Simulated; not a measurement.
Relaxation of C2H5Si (intended: SMILES [CH2][Si]C; positions of Si2 and C3 exchanged). Method: PBE-D3(BJ)/def2-TZVP, unrestricted.

Input:
```yaml
crystal:
  periodic: [false, false, false]
  atoms:
    - { symbol: C, position_ang: [1.7271, -0.2963, 0.0999] }
    - { symbol: Si, position_ang: [-1.3884, 0.1234, -0.114] }
    - { symbol: C, position_ang: [0.1582, -0.2604, 0.949] }
    - { symbol: H, position_ang: [2.5821, -0.755, 0.5769] }
    - { symbol: H, position_ang: [2.0077, 0.5595, -0.5022] }
    - { symbol: H, position_ang: [-1.4471, 1.1939, -0.3008] }
    - { symbol: H, position_ang: [-1.3237, -0.3834, -1.0749] }
    - { symbol: H, position_ang: [-2.3159, -0.1817, 0.3661] }
basis:
  gaussian: { orbitals: def2-TZVP }
hamiltonian:
  xc: pbe
  dispersion: d3bj
magnetization:
  spin_polarized: true
  initial_magnetization: 1
relax:
  f_tol: 0.004
  max_steps: 150
  escape_saddle: false
```

Output:

```
[...]
these checks for a lower state are left out or cut short: starts, cluster_reference, orbital_swaps, neighbouring_geometries, increment
integrals: 0.04 GiB planned
832 factors; their error is unknown
mean field: 0.43 GiB planned
mean field -10024.17257052 eV, -368.3815473385 hartree, gradient 1.6e-5 eV, S^2 0.756969; 0 other end points of the search recorded, 0 dependent functions left out
the calculation of the forces begins
reference -10024.17261279 eV, -368.3815488917 hartree; 16, 15 occupied and 113, 114 virtual orbitals, 832 factors
relax step  16: F+E_penalty+E_count = -10024.30182549 eV  Δ(F+E_penalty+E_count) = -4.538e-4 eV  max|allowed force component| = 7.176e-2 eV/Å  Δτ_max = 0.0363 Å  (33 SCF iters, accepted)
these checks for a lower state are left out or cut short: starts, cluster_reference, orbital_swaps, neighbouring_geometries, increment
integrals: 0.04 GiB planned
832 factors; their error is unknown
mean field: 0.43 GiB planned
mean field -10024.17430145 eV, -368.3816109488 hartree, gradient 1.3e-5 eV, S^2 0.756948; 0 other end points of the search recorded, 0 dependent functions left out
the calculation of the forces begins
reference -10024.17434369 eV, -368.3816125011 hartree; 16, 15 occupied and 113, 114 virtual orbitals, 832 factors
relax step  17: F+E_penalty+E_count = -10024.30363252 eV  Δ(F+E_penalty+E_count) = -1.807e-3 eV  max|allowed force component| = 3.682e-2 eV/Å  Δτ_max = 0.0563 Å  (33 SCF iters, accepted)
these checks for a lower state are left out or cut short: starts, cluster_reference, orbital_swaps, neighbouring_geometries, increment
integrals: 0.04 GiB planned
832 factors; their error is unknown
mean field: 0.43 GiB planned
mean field evaluation 160: about -10024.1759 eV, gradient 1.3e-5 eV
mean field -10024.17592495 eV, -368.3816706113 hartree, gradient 1.3e-5 eV, S^2 0.756934; 0 other end points of the search recorded, 0 dependent functions left out
the calculation of the forces begins
reference -10024.17596721 eV, -368.3816721645 hartree; 16, 15 occupied and 113, 114 virtual orbitals, 832 factors
relax step  18: F+E_penalty+E_count = -10024.30534647 eV  Δ(F+E_penalty+E_count) = -1.714e-3 eV  max|allowed force component| = 6.250e-2 eV/Å  Δτ_max = 0.0827 Å  (33 SCF iters, accepted)
these checks for a lower state are left out or cut short: starts, cluster_reference, orbital_swaps, neighbouring_geometries, increment
integrals: 0.04 GiB planned
832 factors; their error is unknown
mean field: 0.43 GiB planned
mean field -10024.17378419 eV, -368.3815919398 hartree, gradient 6.2e-5 eV, S^2 0.756958; 0 other end points of the search recorded, 0 dependent functions left out
the calculation of the forces begins
reference -10024.17382657 eV, -368.3815934974 hartree; 16, 15 occupied and 113, 114 virtual orbitals, 832 factors
relax step  19: F+E_penalty+E_count = -10024.30330229 eV  Δ(F+E_penalty+E_count) = +2.044e-3 eV  max|allowed force component| = 3.229e-1 eV/Å  Δτ_max = 0.1235 Å  (34 SCF iters, rejected (line search))
these checks for a lower state are left out or cut short: starts, cluster_reference, orbital_swaps, neighbouring_geometries, increment
integrals: 0.04 GiB planned
832 factors; their error is unknown
mean field: 0.43 GiB planned
mean field -10024.17738924 eV, -368.3817244231 hartree, gradient 1.9e-5 eV, S^2 0.756958; 0 other end points of the search recorded, 0 dependent functions left out
the calculation of the forces begins
reference -10024.17743147 eV, -368.3817259750 hartree; 16, 15 occupied and 113, 114 virtual orbitals, 832 factors
relax step  20: F+E_penalty+E_count = -10024.30689380 eV  Δ(F+E_penalty+E_count) = -1.547e-3 eV  max|allowed force component| = 4.023e-2 eV/Å  Δτ_max = 0.0617 Å  (33 SCF iters, accepted)
these checks for a lower state are left out or cut short: starts, cluster_reference, orbital_swaps, neighbouring_geometries, increment
integrals: 0.04 GiB planned
832 factors; their error is unknown
mean field: 0.43 GiB planned
mean field -10024.17798376 eV, -368.3817462714 hartree, gradient 2.7e-5 eV, S^2 0.756982; 0 other end points of the search recorded, 0 dependent functions left out
the calculation of the forces begins
reference -10024.17802600 eV, -368.3817478236 hartree; 16, 15 occupied and 113, 114 virtual orbitals, 832 factors
relax step  21: F+E_penalty+E_count = -10024.30761234 eV  Δ(F+E_penalty+E_count) = -7.185e-4 eV  max|allowed force component| = 7.414e-2 eV/Å  Δτ_max = 0.0627 Å  (32 SCF iters, accepted)
these checks for a lower state are left out or cut short: starts, cluster_reference, orbital_swaps, neighbouring_geometries, increment
integrals: 0.04 GiB planned
832 factors; their error is unknown
mean field: 0.43 GiB planned
mean field -10024.17060918 eV, -368.3814752605 hartree, gradient 6.0e-5 eV, S^2 0.757068; 0 other end points of the search recorded, 0 dependent functions left out
the calculation of the forces begins
reference -10024.17065145 eV, -368.3814768139 hartree; 16, 15 occupied and 113, 114 virtual orbitals, 832 factors
relax step  22: F+E_penalty+E_count = -10024.30039726 eV  Δ(F+E_penalty+E_count) = +7.215e-3 eV  max|allowed force component| = 2.798e-1 eV/Å  Δτ_max = 0.0927 Å  (33 SCF iters, rejected (line search))
these checks for a lower state are left out or cut short: starts, cluster_reference, orbital_swaps, neighbouring_geometries, increment
integrals: 0.04 GiB planned
832 factors; their error is unknown
mean field: 0.43 GiB planned
mean field evaluation 192: about -10024.1778 eV, gradient 2.2e-1 eV
mean field -10024.17793681 eV, -368.3817445460 hartree, gradient 2.0e-5 eV, S^2 0.756853; 0 other end points of the search recorded, 0 dependent functions left out
the calculation of the forces begins
reference -10024.17797905 eV, -368.3817460983 hartree; 16, 15 occupied and 113, 114 virtual orbitals, 832 factors
relax step  23: F+E_penalty+E_count = -10024.30782285 eV  Δ(F+E_penalty+E_count) = -2.105e-4 eV  max|allowed force component| = 2.382e-1 eV/Å  Δτ_max = 0.0463 Å  (33 SCF iters, accepted)
these checks for a lower state are left out or cut short: starts, cluster_reference, orbital_swaps, neighbouring_geometries, increment
integrals: 0.04 GiB planned
832 factors; their error is unknown
mean field: 0.43 GiB planned
mean field -10024.17863677 eV, -368.3817702691 hartree, gradient 2.1e-5 eV, S^2 0.756958; 0 other end points of the search recorded, 0 dependent functions left out
the calculation of the forces begins
reference -10024.17867900 eV, -368.3817718209 hartree; 16, 15 occupied and 113, 114 virtual orbitals, 832 factors
relax step  24: F+E_penalty+E_count = -10024.30845751 eV  Δ(F+E_penalty+E_count) = -6.347e-4 eV  max|allowed force component| = 3.071e-3 eV/Å  Δτ_max = 0.0117 Å  (34 SCF iters, accepted)
these checks for a lower state are left out or cut short: starts, cluster_reference, orbital_swaps, neighbouring_geometries, increment
integrals: 0.04 GiB planned
832 factors; their error is unknown
mean field: 0.43 GiB planned
mean field -10024.17863286 eV, -368.3817701253 hartree, gradient 1.8e-5 eV, S^2 0.756963; 0 other end points of the search recorded, 0 dependent functions left out
the calculation of the forces begins
reference -10024.17867509 eV, -368.3817716771 hartree; 16, 15 occupied and 113, 114 virtual orbitals, 832 factors
relax step  25: F+E_penalty+E_count = -10024.30847116 eV  Δ(F+E_penalty+E_count) = -1.365e-5 eV  max|allowed force component| = 3.819e-3 eV/Å  Δτ_max = 0.0094 Å  (34 SCF iters, accepted)
integrals: 0.04 GiB planned
832 factors; their error is unknown
mean field: 0.43 GiB planned
mean field evaluation 224: about -10024.1786 eV, gradient 3.1e-3 eV
mean field -10024.17863286 eV, -368.3817701252 hartree, gradient 5.9e-5 eV, S^2 0.756963; 1 other end points of the search recorded, 0 dependent functions left out
the calculation of the forces begins
reference -10024.17867509 eV, -368.3817716771 hartree; 16, 15 occupied and 113, 114 virtual orbitals, 832 factors
Total energy: -10024.30851338 eV, -368.3865431465 hartree
Atom 0 at     1.723022    -0.187379     0.266942 Å, force     0.000410     0.000764    -0.003576 eV/Å
Atom 1 at    -1.318579     0.111809    -0.196838 Å, force    -0.000807    -0.000462     0.000714 eV/Å
Atom 2 at     0.426184    -0.281730     0.118906 Å, force     0.003168     0.000904     0.000113 eV/Å
Atom 3 at     2.353348    -1.046212     0.540632 Å, force    -0.001913     0.002563     0.000234 eV/Å
Atom 4 at     2.266472     0.761131     0.124940 Å, force    -0.001876    -0.003819     0.002500 eV/Å
Atom 5 at    -1.523099     1.562209    -0.531277 Å, force     0.000092    -0.000390     0.000209 eV/Å
Atom 6 at    -1.805751    -0.710854    -1.345344 Å, force     0.000368    -0.000229     0.000469 eV/Å
Atom 7 at    -2.121598    -0.208975     1.022041 Å, force     0.000558     0.000667    -0.000663 eV/Å
Dipole moment:     0.133220     0.039517     0.008327 e Å
```

Vibrations at the relaxed geometry, end of the output:

```
Total energy: -10024.30851252 eV, -368.3865431147 hartree
Atom 0 at     1.723022    -0.187379     0.266941 Å, force     0.000479     0.000783    -0.003537 eV/Å
Atom 1 at    -1.318579     0.111809    -0.196838 Å, force    -0.000798    -0.000483     0.000708 eV/Å
Atom 2 at     0.426185    -0.281730     0.118905 Å, force     0.003066     0.000884     0.000044 eV/Å
Atom 3 at     2.353348    -1.046212     0.540632 Å, force    -0.001897     0.002581     0.000236 eV/Å
Atom 4 at     2.266472     0.761131     0.124940 Å, force    -0.001856    -0.003821     0.002509 eV/Å
Atom 5 at    -1.523099     1.562209    -0.531277 Å, force     0.000114    -0.000394     0.000231 eV/Å
Atom 6 at    -1.805751    -0.710854    -1.345344 Å, force     0.000341    -0.000238     0.000468 eV/Å
Atom 7 at    -2.121598    -0.208975     1.022041 Å, force     0.000550     0.000686    -0.000659 eV/Å
Dipole moment:     0.133216     0.039517     0.008327 e Å
Vibrations: 111.34 122.52 254.53 599.72 614.22 656.54 883.36 888.49 894.06 903.60 907.63 1357.62 1708.96 2115.24 2168.60 2171.52 2957.75 3014.37 cm⁻¹, zero-point energy 1.384288 eV
```

Outcome: it keeps the bonding that the shown geometry already has, which is not the intended one; minimum. Another start of this set ends 9.39 kcal/mol lower at this level (the intended structure, SMILES [CH2][Si]C; Cs). <S²> = 0.76. Bonds are judged by distance (1.2 times the sum of covalent radii, 1.32 for bridging hydrogen, 1.5 where pieces are held stiffly; atoms across a flat four-ring of two O, N, S or halogen bridges, and doubly bridged s-block atoms, are not joined).
